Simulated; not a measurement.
## Nudged elastic band run: BH$_{8}$NO$_{2}$Si

The input (input.yaml):

```yaml
crystal:
  periodic: [false, false, false]
  atoms:
    - { symbol: B, position_ang: [-0.523118, -0.565266, -0.638752] }
    - { symbol: O, position_ang: [-0.731348, 0.089632, 0.572123] }
    - { symbol: H, position_ang: [-0.893901, -0.496155, 1.33574] }
    - { symbol: H, position_ang: [-0.314258, 0.134008, -1.590981] }
    - { symbol: "N", position_ang: [-0.550541, -1.964113, -0.778655] }
    - { symbol: H, position_ang: [-0.718658, -2.630992, -0.027573] }
    - { symbol: H, position_ang: [-0.394022, -2.411698, -1.677095] }
    - { symbol: O, position_ang: [-0.3762, 2.808785, 1.306444] }
    - { symbol: Si, position_ang: [-1.682598, 3.820794, 1.119691] }
    - { symbol: H, position_ang: [-2.113039, 3.967723, -0.314156] }
    - { symbol: H, position_ang: [-2.888385, 3.366482, 1.898051] }
    - { symbol: H, position_ang: [-1.252994, 5.156059, 1.635962] }
    - { symbol: H, position_ang: [-0.493537, 1.879341, 1.004703] }
basis:
  gaussian: { orbitals: def2-mTZVP }
hamiltonian:
  xc: pbe
neb:
  order_check: false
  images: 7
  f_tol: 0.05
  max_iterations: 60
  final_atoms:
    - { symbol: B, position_ang: [-0.70343454, -0.23605872, -0.29326809] }
    - { symbol: O, position_ang: [0.13420535, 1.62849661, 3.05944107] }
    - { symbol: H, position_ang: [-0.370785, 1.23746067, 3.79511027] }
    - { symbol: H, position_ang: [-0.15249372, -1.15317192, 0.25728252] }
    - { symbol: "N", position_ang: [-1.02774419, -0.34823476, -1.65651083] }
    - { symbol: H, position_ang: [-0.81346055, -1.18693759, -2.18736338] }
    - { symbol: H, position_ang: [-1.49950149, 0.36766516, -2.20458241] }
    - { symbol: O, position_ang: [-0.98216643, 0.89079495, 0.47054609] }
    - { symbol: Si, position_ang: [-1.68166012, 2.38480372, 0.15366333] }
    - { symbol: H, position_ang: [-2.40515128, 2.34912222, -1.16300378] }
    - { symbol: H, position_ang: [-2.65890979, 2.67850832, 1.24084761] }
    - { symbol: H, position_ang: [-0.61860685, 3.43059664, 0.09696238] }
    - { symbol: H, position_ang: [-0.15289037, 1.11155471, 2.27637721] }
  initial_path:
    images:
      - { positions_ang: [[-0.523118, -0.565266, -0.638752], [-0.731348, 0.089632, 0.572123], [-0.893901, -0.496155, 1.33574], [-0.314258, 0.134008, -1.590981], [-0.550541, -1.964113, -0.778655], [-0.718658, -2.630992, -0.027573], [-0.394022, -2.411698, -1.677095], [-0.3762, 2.808785, 1.306444], [-1.682598, 3.820794, 1.119691], [-2.113039, 3.967723, -0.314156], [-2.888385, 3.366482, 1.898051], [-1.252994, 5.156059, 1.635962], [-0.493537, 1.879341, 1.004703]] }
      - { positions_ang: [[-0.38215594, -0.4111618, -0.4863936], [-0.53444402, 0.07080964, 0.86164927], [-0.87968018, -0.45056213, 1.51891475], [0.0305434, 0.12773788, -1.35131262], [-0.73967331, -1.47100739, -0.7823694], [-1.02365875, -2.18289634, -0.19743643], [-0.69482677, -1.60229137, -1.60847334], [-0.34181904, 2.51587748, 1.11624944], [-1.68545702, 3.48222483, 0.94394972], [-2.25476507, 3.38081263, -0.297853], [-2.71005994, 3.22903236, 1.86102314], [-1.31311386, 4.78815565, 1.13620295], [-0.4034885, 1.67786854, 1.13135113]] }
      - { positions_ang: [[-0.24119389, -0.2570576, -0.3340352], [-0.33754004, 0.05198729, 1.15117553], [-0.86545936, -0.40496926, 1.7020895], [0.37534481, 0.12146775, -1.11164424], [-0.92880563, -0.97790177, -0.7860838], [-1.32865951, -1.73480067, -0.36729986], [-0.99563154, -0.79288473, -1.53985168], [-0.30743808, 2.22296996, 0.92605488], [-1.68831604, 3.14365566, 0.76820843], [-2.39649114, 2.79390227, -0.28154999], [-2.53173489, 3.09158272, 1.82399528], [-1.37323371, 4.42025231, 0.63644389], [-0.31343999, 1.47639608, 1.25799926]] }
      - { positions_ang: [[-0.10023183, -0.1029534, -0.1816768], [-0.14063605, 0.03316493, 1.4407018], [-0.85123854, -0.35937638, 1.88526425], [0.72014621, 0.11519763, -0.87197587], [-1.11793794, -0.48479616, -0.78979819], [-1.63366026, -1.28670501, -0.5371633], [-1.29643631, 0.0165219, -1.47123002], [-0.27305712, 1.93006244, 0.73586032], [-1.69117506, 2.80508648, 0.59246715], [-2.53821721, 2.2069919, -0.26524699], [-2.35340983, 2.95413308, 1.78696741], [-1.43335357, 4.05234896, 0.13668484], [-0.22339149, 1.27492362, 1.38464739]] }
      - { positions_ang: [[0.04073023, 0.05115079, -0.02931839], [0.05626793, 0.01434257, 1.73022806], [-0.83701772, -0.31378351, 2.06843901], [1.06494761, 0.10892751, -0.63230749], [-1.30707025, 0.00830945, -0.79351259], [-1.93866101, -0.83860934, -0.70702673], [-1.59724108, 0.82592854, -1.40260836], [-0.23867616, 1.63715493, 0.54566576], [-1.69403408, 2.46651731, 0.41672587], [-2.67994327, 1.62008153, -0.24894399], [-2.17508478, 2.81668344, 1.74993955], [-1.49347343, 3.68444562, -0.36307422], [-0.13334299, 1.07345116, 1.51129552]] }
      - { positions_ang: [[-0.14531096, -0.02065158, -0.09530582], [0.07575228, 0.41788108, 2.06253132], [-0.72045954, 0.07402753, 2.50010682], [0.76058728, -0.20659735, -0.40990999], [-1.23723874, -0.0808266, -1.00926215], [-1.6573609, -0.9256914, -1.07711089], [-1.57280618, 0.71136269, -1.60310187], [-0.42454873, 1.45056493, 0.52688584], [-1.69094059, 2.44608891, 0.35096023], [-2.61124528, 1.8023417, -0.47745893], [-2.29604103, 2.78213966, 1.62266657], [-1.27475678, 3.62098337, -0.24806507], [-0.13822983, 1.08297704, 1.70256594]] }
      - { positions_ang: [[-0.33135216, -0.09245396, -0.16129324], [0.09523664, 0.82141959, 2.39483457], [-0.60390136, 0.46183858, 2.93177464], [0.45622694, -0.52212221, -0.18751248], [-1.16740722, -0.16996265, -1.22501171], [-1.37606078, -1.01277347, -1.44719505], [-1.54837128, 0.59679685, -1.80359539], [-0.6104213, 1.26397494, 0.50810592], [-1.6878471, 2.42566051, 0.2851946], [-2.54254728, 1.98460188, -0.70597388], [-2.41699728, 2.74759588, 1.49539358], [-1.05604014, 3.55752113, -0.13305592], [-0.14311668, 1.09250293, 1.89383637]] }
      - { positions_ang: [[-0.51739335, -0.16425634, -0.22728067], [0.11472099, 1.2249581, 2.72713782], [-0.48734318, 0.84964962, 3.36344246], [0.15186661, -0.83764707, 0.03488502], [-1.0975757, -0.25909871, -1.44076127], [-1.09476067, -1.09985553, -1.81727922], [-1.52393639, 0.482231, -2.0040889], [-0.79629387, 1.07738494, 0.489326], [-1.68475361, 2.40523211, 0.21942897], [-2.47384928, 2.16686205, -0.93448883], [-2.53795354, 2.7130521, 1.3681206], [-0.8373235, 3.49405888, -0.01804677], [-0.14800353, 1.10202882, 2.08510679]] }
      - { positions_ang: [[-0.70343454, -0.23605872, -0.29326809], [0.13420535, 1.62849661, 3.05944107], [-0.370785, 1.23746067, 3.79511027], [-0.15249372, -1.15317192, 0.25728252], [-1.02774419, -0.34823476, -1.65651083], [-0.81346055, -1.18693759, -2.18736338], [-1.49950149, 0.36766516, -2.20458241], [-0.98216643, 0.89079495, 0.47054609], [-1.68166012, 2.38480372, 0.15366333], [-2.40515128, 2.34912222, -1.16300378], [-2.65890979, 2.67850832, 1.24084761], [-0.61860685, 3.43059664, 0.09696238], [-0.15289037, 1.11155471, 2.27637721]] }
```

Command:

```bash
$ dft run input.yaml --threads 4 --pin off --max-ram 5120MiB --backend cpu --events-out ev --progress --plain --runs-dir out
```

Output, in part (warnings, iteration lines):

```
NEB end point (image 0): max|allowed force component| = 2.546e-2 eV/Å (the criterion of neb.relax_end_points is 1.000e-2)
NEB end point (image 8): max|allowed force component| = 2.221e-2 eV/Å (the criterion of neb.relax_end_points is 1.000e-2)
NEB iter   1: max|band force component| = 6.020e1 eV/Å  barrier→ = 13.3909 eV  barrier← = 13.3202 eV  Δτ_max = 0.2000 Å  (260 SCF iters)
NEB iter   2: max|band force component| = 1.209e1 eV/Å  barrier→ = 2.1867 eV  barrier← = 2.1160 eV  Δτ_max = 0.2000 Å  (258 SCF iters)
NEB iter   3: max|band force component| = 6.971e0 eV/Å  barrier→ = 1.7931 eV  barrier← = 1.7224 eV  Δτ_max = 0.2000 Å  (223 SCF iters)
NEB iter   4: max|band force component| = 2.429e0 eV/Å  barrier→ = 1.5991 eV  barrier← = 1.5284 eV  Δτ_max = 0.1993 Å  (221 SCF iters)
NEB iter   5: max|band force component| = 1.169e0 eV/Å  barrier→ = 1.4730 eV  barrier← = 1.4023 eV  Δτ_max = 0.1994 Å  (209 SCF iters)
NEB iter   6: max|band force component| = 5.410e-1 eV/Å  barrier→ = 1.4500 eV  barrier← = 1.3793 eV  Δτ_max = 0.1984 Å  (216 SCF iters)
NEB iter   7: max|band force component| = 1.917e0 eV/Å  barrier→ = 1.5216 eV  barrier← = 1.4509 eV  Δτ_max = 0.1014 Å  (214 SCF iters)
NEB iter   8: max|band force component| = 6.066e-1 eV/Å  barrier→ = 1.4502 eV  barrier← = 1.3795 eV  Δτ_max = 0.1987 Å  (214 SCF iters)
NEB iter   9: max|band force component| = 3.470e-1 eV/Å  barrier→ = 1.3787 eV  barrier← = 1.3080 eV  CI = image 4  Δτ_max = 0.1986 Å  (209 SCF iters)
NEB iter  10: max|band force component| = 5.656e-1 eV/Å  barrier→ = 1.4948 eV  barrier← = 1.4241 eV  CI = image 4  Δτ_max = 0.1002 Å  (210 SCF iters)
NEB iter  11: max|band force component| = 8.509e-1 eV/Å  barrier→ = 1.4503 eV  barrier← = 1.3796 eV  CI = image 4  Δτ_max = 0.0998 Å  (214 SCF iters)
NEB iter  12: max|band force component| = 8.708e-1 eV/Å  barrier→ = 1.3725 eV  barrier← = 1.3018 eV  CI = image 4  Δτ_max = 0.1968 Å  (213 SCF iters)
NEB iter  13: max|band force component| = 6.935e-1 eV/Å  barrier→ = 1.1914 eV  barrier← = 1.1207 eV  CI = image 4  Δτ_max = 0.1976 Å  (205 SCF iters)
NEB iter  14: max|band force component| = 7.204e-1 eV/Å  barrier→ = 1.0257 eV  barrier← = 0.9550 eV  CI = image 4  Δτ_max = 0.1977 Å  (207 SCF iters)
NEB iter  15: max|band force component| = 7.947e-1 eV/Å  barrier→ = 0.8645 eV  barrier← = 0.7938 eV  CI = image 4  Δτ_max = 0.1983 Å  (210 SCF iters)
NEB iter  16: max|band force component| = 1.117e0 eV/Å  barrier→ = 0.8766 eV  barrier← = 0.8059 eV  CI = image 4  Δτ_max = 0.1966 Å  (205 SCF iters)
NEB iter  17: max|band force component| = 1.044e0 eV/Å  barrier→ = 0.8510 eV  barrier← = 0.7803 eV  CI = image 4  Δτ_max = 0.1949 Å  (209 SCF iters)
NEB iter  18: max|band force component| = 1.034e0 eV/Å  barrier→ = 0.8936 eV  barrier← = 0.8229 eV  CI = image 4  Δτ_max = 0.2000 Å  (211 SCF iters)
NEB iter  19: max|band force component| = 1.061e0 eV/Å  barrier→ = 0.9215 eV  barrier← = 0.8508 eV  CI = image 4  Δτ_max = 0.1999 Å  (206 SCF iters)
NEB iter  20: max|band force component| = 6.635e-1 eV/Å  barrier→ = 0.9972 eV  barrier← = 0.9265 eV  CI = image 4  Δτ_max = 0.1998 Å  (215 SCF iters)
NEB iter  21: max|band force component| = 1.250e0 eV/Å  barrier→ = 1.0131 eV  barrier← = 0.9424 eV  CI = image 4  Δτ_max = 0.1002 Å  (210 SCF iters)
NEB iter  22: max|band force component| = 1.461e0 eV/Å  barrier→ = 1.0006 eV  barrier← = 0.9299 eV  CI = image 4  Δτ_max = 0.1011 Å  (212 SCF iters)
NEB iter  23: max|band force component| = 1.382e0 eV/Å  barrier→ = 0.9625 eV  barrier← = 0.8918 eV  CI = image 4  Δτ_max = 0.1989 Å  (214 SCF iters)
NEB iter  24: max|band force component| = 1.740e0 eV/Å  barrier→ = 0.9234 eV  barrier← = 0.8527 eV  CI = image 4  Δτ_max = 0.1973 Å  (217 SCF iters)
NEB iter  25: max|band force component| = 1.070e0 eV/Å  barrier→ = 0.7671 eV  barrier← = 0.6964 eV  CI = image 3  Δτ_max = 0.2000 Å  (216 SCF iters)
NEB iter  26: max|band force component| = 8.306e-1 eV/Å  barrier→ = 0.7204 eV  barrier← = 0.6497 eV  CI = image 3  Δτ_max = 0.1002 Å  (215 SCF iters)
NEB iter  27: max|band force component| = 7.401e-1 eV/Å  barrier→ = 0.7390 eV  barrier← = 0.6683 eV  CI = image 3  Δτ_max = 0.1011 Å  (213 SCF iters)
NEB iter  28: max|band force component| = 1.067e0 eV/Å  barrier→ = 0.9628 eV  barrier← = 0.8921 eV  CI = image 3  Δτ_max = 0.1019 Å  (208 SCF iters)
NEB iter  29: max|band force component| = 9.008e-1 eV/Å  barrier→ = 1.0627 eV  barrier← = 0.9920 eV  CI = image 3  Δτ_max = 0.2000 Å  (211 SCF iters)
NEB iter  30: max|band force component| = 9.559e-1 eV/Å  barrier→ = 1.2210 eV  barrier← = 1.1503 eV  CI = image 3  Δτ_max = 0.1979 Å  (227 SCF iters)
NEB iter  31: max|band force component| = 1.871e0 eV/Å  barrier→ = 1.5468 eV  barrier← = 1.4761 eV  CI = image 3  Δτ_max = 0.1010 Å  (227 SCF iters)
NEB iter  32: max|band force component| = 1.874e0 eV/Å  barrier→ = 1.5612 eV  barrier← = 1.4905 eV  CI = image 3  Δτ_max = 0.1971 Å  (214 SCF iters)
NEB iter  33: max|band force component| = 1.965e0 eV/Å  barrier→ = 1.8595 eV  barrier← = 1.7887 eV  CI = image 3  Δτ_max = 0.1938 Å  (225 SCF iters)
NEB iter  34: max|band force component| = 2.212e0 eV/Å  barrier→ = 1.9059 eV  barrier← = 1.8352 eV  CI = image 3  Δτ_max = 0.2000 Å  (221 SCF iters)
NEB iter  35: max|band force component| = 2.212e0 eV/Å  barrier→ = 1.8750 eV  barrier← = 1.8043 eV  CI = image 3  Δτ_max = 0.2000 Å  (211 SCF iters)
NEB iter  36: max|band force component| = 1.983e0 eV/Å  barrier→ = 1.8773 eV  barrier← = 1.8066 eV  CI = image 3  Δτ_max = 0.2000 Å  (202 SCF iters)
NEB iter  37: max|band force component| = 2.148e0 eV/Å  barrier→ = 1.8984 eV  barrier← = 1.8277 eV  CI = image 3  Δτ_max = 0.2000 Å  (213 SCF iters)
NEB iter  38: max|band force component| = 1.400e0 eV/Å  barrier→ = 1.7177 eV  barrier← = 1.6470 eV  CI = image 3  Δτ_max = 0.2000 Å  (211 SCF iters)
NEB iter  39: max|band force component| = 9.327e-1 eV/Å  barrier→ = 1.5200 eV  barrier← = 1.4493 eV  CI = image 3  Δτ_max = 0.2000 Å  (220 SCF iters)
NEB iter  40: max|band force component| = 8.995e-1 eV/Å  barrier→ = 1.3057 eV  barrier← = 1.2350 eV  CI = image 3  Δτ_max = 0.2000 Å  (214 SCF iters)
NEB iter  41: max|band force component| = 8.980e-1 eV/Å  barrier→ = 1.2852 eV  barrier← = 1.2145 eV  CI = image 3  Δτ_max = 0.2000 Å  (222 SCF iters)
NEB iter  42: max|band force component| = 1.861e0 eV/Å  barrier→ = 1.3225 eV  barrier← = 1.2518 eV  CI = image 3  Δτ_max = 0.1001 Å  (213 SCF iters)
NEB iter  43: max|band force component| = 7.058e-1 eV/Å  barrier→ = 1.2686 eV  barrier← = 1.1979 eV  CI = image 3  Δτ_max = 0.2000 Å  (219 SCF iters)
NEB iter  44: max|band force component| = 9.174e-1 eV/Å  barrier→ = 1.2531 eV  barrier← = 1.1824 eV  CI = image 3  Δτ_max = 0.1002 Å  (214 SCF iters)
NEB iter  45: max|band force component| = 6.556e-1 eV/Å  barrier→ = 1.2193 eV  barrier← = 1.1486 eV  CI = image 3  Δτ_max = 0.0999 Å  (212 SCF iters)
NEB iter  46: max|band force component| = 4.730e-1 eV/Å  barrier→ = 1.2445 eV  barrier← = 1.1738 eV  CI = image 3  Δτ_max = 0.1991 Å  (213 SCF iters)
NEB iter  47: max|band force component| = 4.888e-1 eV/Å  barrier→ = 1.2370 eV  barrier← = 1.1663 eV  CI = image 3  Δτ_max = 0.2000 Å  (209 SCF iters)
NEB iter  48: max|band force component| = 3.709e-1 eV/Å  barrier→ = 1.2289 eV  barrier← = 1.1582 eV  CI = image 3  Δτ_max = 0.2000 Å  (217 SCF iters)
NEB iter  49: max|band force component| = 4.329e-1 eV/Å  barrier→ = 1.2333 eV  barrier← = 1.1626 eV  CI = image 3  Δτ_max = 0.1005 Å  (209 SCF iters)
NEB iter  50: max|band force component| = 3.475e-1 eV/Å  barrier→ = 1.2287 eV  barrier← = 1.1580 eV  CI = image 3  Δτ_max = 0.1010 Å  (214 SCF iters)
NEB iter  51: max|band force component| = 5.069e-1 eV/Å  barrier→ = 1.2323 eV  barrier← = 1.1616 eV  CI = image 3  Δτ_max = 0.1004 Å  (206 SCF iters)
NEB iter  52: max|band force component| = 6.028e-1 eV/Å  barrier→ = 1.2317 eV  barrier← = 1.1610 eV  CI = image 3  Δτ_max = 0.1001 Å  (208 SCF iters)
NEB iter  53: max|band force component| = 6.523e-1 eV/Å  barrier→ = 1.2304 eV  barrier← = 1.1597 eV  CI = image 3  Δτ_max = 0.1001 Å  (206 SCF iters)
NEB iter  54: max|band force component| = 6.236e-1 eV/Å  barrier→ = 1.2291 eV  barrier← = 1.1584 eV  CI = image 3  Δτ_max = 0.1000 Å  (206 SCF iters)
NEB iter  55: max|band force component| = 5.801e-1 eV/Å  barrier→ = 1.2280 eV  barrier← = 1.1573 eV  CI = image 3  Δτ_max = 0.1000 Å  (215 SCF iters)
NEB iter  56: max|band force component| = 4.710e-1 eV/Å  barrier→ = 1.2268 eV  barrier← = 1.1561 eV  CI = image 3  Δτ_max = 0.1001 Å  (213 SCF iters)
NEB iter  57: max|band force component| = 3.841e-1 eV/Å  barrier→ = 1.2253 eV  barrier← = 1.1546 eV  CI = image 3  Δτ_max = 0.1957 Å  (214 SCF iters)
NEB iter  58: max|band force component| = 3.799e-1 eV/Å  barrier→ = 1.2255 eV  barrier← = 1.1548 eV  CI = image 3  Δτ_max = 0.1963 Å  (221 SCF iters)
NEB iter  59: max|band force component| = 5.202e-1 eV/Å  barrier→ = 1.2500 eV  barrier← = 1.1793 eV  CI = image 3  Δτ_max = 0.1026 Å  (218 SCF iters)
NEB iter  60: max|band force component| = 6.860e-1 eV/Å  barrier→ = 1.2843 eV  barrier← = 1.2136 eV  CI = image 3  Δτ_max = 0.0503 Å  (215 SCF iters)
Error: NEB band did not converge after 60 iterations: max|band force component| = 6.86e-1 eV/Å (threshold 5.0e-2); raise `neb.max_iterations` in a new run, which can start from the last band evaluated (`neb.initial_path`, with `crystal.atoms` and `neb.final_atoms` set to its first and last images), …
```

The run ended unconverged. The band didn't meet its force threshold, so its energies are provisional: the largest band force was still 0.69 eV/Å, and over the last iterations the top moved between 1.23 and 1.28 eV. Neighbouring images lie up to 3.8 Å apart, so the band is torn or far too coarse. The orbitals stay closed-shell, which can raise the energy where a bond breaks towards radicals; this wasn't checked here.

Final band (atoms are numbered from 1 in the order of the input):

```json
{"image": "0", "path coordinate (Å)": "0.00", "energy (eV)": "0.00", "B1–O2 (Å)": "1.39", "O8–H13 (Å)": "0.98", "B1–O8 (Å)": "3.90"}
{"image": "1", "path coordinate (Å)": "2.56", "energy (eV)": "0.03", "B1–O2 (Å)": "1.39", "O8–H13 (Å)": "0.98", "B1–O8 (Å)": "3.68"}
{"image": "2", "path coordinate (Å)": "5.13", "energy (eV)": "0.05", "B1–O2 (Å)": "1.39", "O8–H13 (Å)": "0.98", "B1–O8 (Å)": "3.58"}
{"image": "3", "path coordinate (Å)": "7.69", "energy (eV)": "1.28", "B1–O2 (Å)": "1.60", "O8–H13 (Å)": "1.25", "B1–O8 (Å)": "1.63"}
{"image": "4", "path coordinate (Å)": "11.48", "energy (eV)": "0.09", "B1–O2 (Å)": "3.66", "O8–H13 (Å)": "4.61", "B1–O8 (Å)": "1.37"}
{"image": "5", "path coordinate (Å)": "15.26", "energy (eV)": "0.96", "B1–O2 (Å)": "3.35", "O8–H13 (Å)": "4.71", "B1–O8 (Å)": "1.38"}
{"image": "6", "path coordinate (Å)": "19.04", "energy (eV)": "0.10", "B1–O2 (Å)": "3.64", "O8–H13 (Å)": "4.53", "B1–O8 (Å)": "1.37"}
{"image": "7", "path coordinate (Å)": "22.83", "energy (eV)": "0.11", "B1–O2 (Å)": "3.43", "O8–H13 (Å)": "2.07", "B1–O8 (Å)": "1.39"}
{"image": "8", "path coordinate (Å)": "26.62", "energy (eV)": "0.07", "B1–O2 (Å)": "3.93", "O8–H13 (Å)": "2.00", "B1–O8 (Å)": "1.39"}
```

Run time: 8.9 min on 4 threads of Arm Neoverse V2, with other jobs on the host, peak memory 0.17 GiB.
